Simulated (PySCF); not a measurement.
Cost of one run: spin–spin coupling job, `CC(C)(C)C(=O)F` (pivaloyl fluoride).

Method: B3LYP/pcJ-1 indirect spin-spin coupling, non-relativistic, gas phase (PySCF 2.14.0, density-fitted response routines). Geometry: GFN2-xTB. Work: spin–spin couplings from 15 perturbed nuclei, spin–dipole term for 1 of them, density fitting. A driver script takes a list of jobs; this job's settings line and coordinates (Å) are shown.

Command:
```bash
OMP_NUM_THREADS=1 python probes_run.py task.json out
```

Input:
```
{"job": {"kind": "j", "xc": "B3LYP", "basis": "pcJ-1"}, "charge": 0, "multiplicity": 1}
C      0.133993     1.301871    -0.804987
C     -0.056964     0.039536     0.034842
C     -0.438034    -1.151632    -0.854569
C      1.216209    -0.281627     0.829294
C     -1.176559     0.273151     1.011653
O     -1.857864     1.221353     1.177641
F     -1.386358    -0.827507     1.799765
H      0.389172     2.147102    -0.170725
H      0.933272     1.150947    -1.525511
H     -0.780096     1.544499    -1.340984
H      0.367825    -1.350892    -1.556536
H     -1.343220    -0.935800    -1.418049
H     -0.606281    -2.042877    -0.254750
H      1.477070     0.546860     1.484289
H      1.078553    -1.174227     1.434824
H      2.041684    -0.451812     0.142391
```

Hardware: an Arm Neoverse V1 with one thread, on a shared host.

Question: How large is the basis?

Answer: 279 functions for 56 electrons, with 995 fitting functions; the fitted three-index integrals, 995 × 279 × 280/2 numbers of 8 bytes, come to 300 MiB.

Question: What wall time should be expected on this hardware?

Answer: About 80 s. The SCF took 14 cycles.

The SCF part of the output:
```
coarse grid: 13184 points
cycle   1  E = -370.8007634036  dE =  7.888e-01  |g| = 1.001e+00  |ddm| = 3.070e+00
cycle   2  E = -370.2980177159  dE =  5.027e-01  |g| = 1.956e+00  |ddm| = 1.733e+00
cycle   3  E = -370.9678220211  dE = -6.698e-01  |g| = 3.235e-01  |ddm| = 1.271e+00
cycle   4  E = -370.9864540481  dE = -1.863e-02  |g| = 9.721e-02  |ddm| = 2.630e-01
cycle   5  E = -370.9876501799  dE = -1.196e-03  |g| = 3.297e-02  |ddm| = 6.216e-02
cycle   6  E = -370.9878616167  dE = -2.114e-04  |g| = 7.316e-03  |ddm| = 2.663e-02
cycle   7  E = -370.9878708570  dE = -9.240e-06  |g| = 2.164e-03  |ddm| = 6.509e-03
final grid: 127200 points
cycle   8  E = -371.0587526228  dE = -1.697e-04  |g| = 1.038e-02  |ddm| = 2.943e-02
cycle   9  E = -371.0587186457  dE =  3.398e-05  |g| = 1.673e-02  |ddm| = 1.906e-02
cycle  10  E = -371.0587733075  dE = -5.466e-05  |g| = 2.768e-03  |ddm| = 1.232e-02
cycle  11  E = -371.0587745813  dE = -1.274e-06  |g| = 9.041e-04  |ddm| = 2.042e-03
cycle  12  E = -371.0587747007  dE = -1.195e-07  |g| = 3.417e-04  |ddm| = 6.811e-04
cycle  13  E = -371.0587747193  dE = -1.854e-08  |g| = 3.109e-05  |ddm| = 2.062e-04
cycle  14  E = -371.0587747194  dE = -1.623e-10  |g| = 1.025e-05  |ddm| = 3.546e-05
converged SCF energy = -371.0587747194
```

On the final grid dE counts from the start density on that grid.

The host was shared with other jobs, so the times are rough.
